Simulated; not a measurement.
`[NH2][Y]([NH2])[F]` + `OC(F)(F)F` → `[NH2][Y]([F])[F]` + `NC(O)(F)F`  (formal exchange of groups at a Y–N bond)

Calculated with an electronic-structure code (gas phase, PBE0-D4/def2-TZVP geometries, no zero-point term in ΔE). CCSD(T)/CBS is the MP2 limit (def2-TZVPP, def2-QZVPP) plus CCSD(T) − MP2 in def2-TZVPP, frozen cores. Functionals use def2-TZVPP. B3LYP here is the variant with VWN-RPA as its local correlation; programs differ in this. HSE06 is defined as in plane-wave codes. def2 core potentials past Kr. For Y outer-core shells are correlated without core-valence functions, which leaves a few kJ/mol of doubt a bond. One conformer a species, not always the lowest.

```tsv
level	ΔE (kJ/mol)	difference from CCSD(T)/CBS
LDA (SPW92)	-136.4	5.0
revPBE-D4	-143.8	-2.4
BLYP-D4	-144.5	-3.1
r2SCAN-D4	-138.3	3.1
B97M-V	-139.2	2.2
PBE0-D4	-138.1	3.3
B3LYP-D4	-142.3	-0.9
r2SCAN0-D4	-136.9	4.5
HSE06-D4	-137.2	4.2
CAM-B3LYP-D4	-144.5	-3.1
ωB97X-V	-143.3	-1.9
ωB97M-V	-139.6	1.8
B2PLYP	-140.1	1.3
PBE-QIDH	-137.0	4.4
PBE	-138.8	2.6
revPBE	-137.8	3.6
BLYP	-141.6	-0.2
r2SCAN	-138.2	3.2
PBE0	-137.4	4.0
B3LYP	-140.7	0.7
r2SCANh	-137.6	3.8
r2SCAN0	-136.9	4.5
HSE06	-136.7	4.7
BHLYP	-140.3	1.1
CAM-B3LYP	-143.9	-2.5
LC-ωPBE	-148.6	-7.2
RPA@PBE/def2-TZVPP	-129.2	12.2
HF/def2-SVP	-146.5	-5.1
MP2/def2-SVP	-147.7	-6.3
CCSD/def2-SVP	-146.6	-5.2
CCSD(T)/def2-SVP	-145.2	-3.8
HF/def2-TZVPP	-133.4	8.0
MP2/def2-TZVPP	-136.1	5.3
SCS-MP2/def2-TZVPP	-135.5	5.9
CCSD/def2-TZVPP	-132.7	8.7
HF/def2-QZVPP	-136.4	5.0
SCS-MP2/def2-QZVPP	-141.7	-0.3
HF/CBS(def2)	-136.8	4.6
MP2/CBS(def2)	-145.2	-3.8
CCSD/CBS(def2)	-141.7	-0.3
CCSD(T)/CBS	-141.4	0
```

Largest T1 diagnostic among the species: 0.014.

Leaving LDA and LC-ωPBE aside and taking each functional with its dispersion term where it has one, the values spread over 7.5 kJ/mol, from BLYP-D4 to r2SCAN0-D4. At CCSD(T), def2-SVP lies −3.8 kJ/mol from the extrapolated value and def2-TZVPP +9.0 kJ/mol.

CCSD(T)/CBS has its own doubt, a few kJ/mol and more with outer-core shells, so smaller differences from it don't rank the levels.

Wall-clock times of runs on species here (6 to 8 atoms): revPBE-D4/def2-TZVPP single point (4 runs), 1.2 to 2.2 s each; CAM-B3LYP-D4/def2-TZVPP single point (4 runs), 1.6 to 3.3 s each; B3LYP-D4/def2-TZVPP single point (4 runs), 1.9 to 3.9 s each; wB97X-V/def2-TZVPP single point (4 runs), 4.1 to 7.5 s each; MP2/def2-QZVPP single point (4 runs), 5.5 to 20 s each; CCSD(T)/def2-TZVPP single point (4 runs), 26 s to 2.2 min each. They ran on 2 to 4 threads of Arm Neoverse V1 (where recorded). Some hosts were shared, so the times are rough. The program was a development build.
